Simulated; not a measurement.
Cu(CNMe)Cl (C₂H₃ClCuN). Total charge 0; singlet. Geometry r2SCAN-D4/def2-SVP; atoms count from 1.

```xyz
8

Cu    0.754    1.943    1.649
C     0.247    0.637    0.541
N    -0.086   -0.222   -0.188
C    -0.485   -1.251   -1.061
H     0.244   -1.356   -1.878
H    -1.472   -1.019   -1.491
H    -0.549   -2.204   -0.515
Cl    1.347    3.471    2.945
```

Question: Estimate the Mulliken populations from the PBE0/def2-TZVP orbitals of the program.

Answer: 
```
atom  charge (e)  d electrons
 Cu1        0.34         9.77
  C2       -0.26            –
  N3        0.07            –
  C4       -0.27            –
  H5        0.18            –
  H6        0.18            –
  H7        0.18            –
 Cl8       -0.41            –
```
Mulliken values depend strongly on the basis.

Question: And the Mayer bond orders between heavy atoms (over 0.3)?

Answer: Cu1–C2 0.78 (1.79 Å); Cu1–Cl8 1.02 (2.09 Å); C2–N3 2.29 (1.17 Å); N3–C4 0.92 (1.41 Å).
